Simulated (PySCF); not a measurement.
**Distorted geometries of [Pb(CH3)3]−**

[Pb(CH3)3]− (singlet). PySCF 2.14.0, RKS PBE, Pb def2-SVP with ECP60, C def2-SVP, H def2-SVP; non-relativistic Hamiltonian with scalar-relativistic core potentials where named; density fitting; no spin-orbit coupling. Relaxed geometry:

```xyz
13

Pb    0.0000    0.0000    0.6976
C     1.9907    0.0000   -0.6487
H     1.7119    0.0000   -1.7251
H     2.6108    0.9009   -0.4440
H     2.6108   -0.9009   -0.4440
C    -0.9954    1.7240   -0.6487
H    -0.8559    1.4826   -1.7251
H    -2.0856    1.8106   -0.4440
H    -0.5253    2.7115   -0.4440
C    -0.9954   -1.7240   -0.6487
H    -0.8559   -1.4826   -1.7251
H    -0.5252   -2.7115   -0.4440
H    -2.0856   -1.8106   -0.4440
```

Question: Order these distorted geometries by energy above the relaxed one, lowest first.
A.
```xyz
13

Pb   -0.0391   -0.0224    0.7596
C     1.9838   -0.0044   -0.7888
H     1.6762    0.0380   -1.6566
H     2.6572    0.7763   -0.4300
H     2.6363   -0.8630   -0.4873
C    -0.9483    1.6799   -0.6698
H    -0.8240    1.5149   -1.7555
H    -2.1430    1.8350   -0.4042
H    -0.3986    2.6678   -0.4795
C    -0.9368   -1.6852   -0.5828
H    -0.9342   -1.5394   -1.8003
H    -0.6174   -2.5806   -0.3659
H    -2.1121   -1.8168   -0.4267
```
B.
```xyz
13

Pb   -0.0914    0.0058    0.6928
C     1.9838    0.0540   -0.5842
H     1.7074   -0.0183   -1.7290
H     2.6030    0.8608   -0.4680
H     2.6708   -0.9754   -0.3730
C    -1.0114    1.7409   -0.6141
H    -0.9265    1.3763   -1.6942
H    -2.1437    1.8293   -0.4653
H    -0.5856    2.6241   -0.4832
C    -0.9673   -1.6379   -0.6262
H    -0.7219   -1.4369   -1.7273
H    -0.4977   -2.6386   -0.4783
H    -2.0195   -1.7840   -0.5378
```
C.
```xyz
13

Pb   -0.0566    0.0046    0.8393
C     2.1149    0.3709   -0.6086
H     1.6675   -0.0592   -1.8028
H     2.5807    0.6991   -0.5238
H     2.8476   -1.0488   -0.6232
C    -1.0799    1.9436   -0.4783
H    -0.7439    1.6962   -1.9369
H    -1.8511    1.7570   -0.2631
H    -0.6339    2.6807   -0.6138
C    -1.0667   -1.7816   -0.5805
H    -0.9102   -1.6609   -1.6561
H    -0.6775   -2.8368   -0.5382
H    -2.1910   -1.7647   -0.3017
```

Answer: B (0.95 eV), A (1.99 eV), C (24.40 eV).

Question: Which forces (eV/Å) act in the one that lies 24.40 eV up?

Answer: 
```
Pb    0.94   0.54  -1.27
C   -86.55 -67.20 -17.87
H     1.57   2.36   3.45
H    85.58  61.14  14.49
H    -1.52   3.24   0.54
C    15.05  -9.97  -7.45
H    -1.43  -0.13   3.54
H   -21.12  -4.05   5.12
H     7.31  13.47  -0.81
C    -0.54  -0.33   0.58
H    -0.34   0.89  -0.71
H    -0.14   0.19   0.93
H     1.20  -0.16  -0.54
```
Forces carry noise of the integration grid, about 0.01 to 0.03 eV/Å.

Time and hardware: 4 timed runs behind this (inputs of 13 atoms) took 4.3 to 36 s of wall time each, on 2 threads of Arm Neoverse V2. The hosts were shared, so the times are rough.
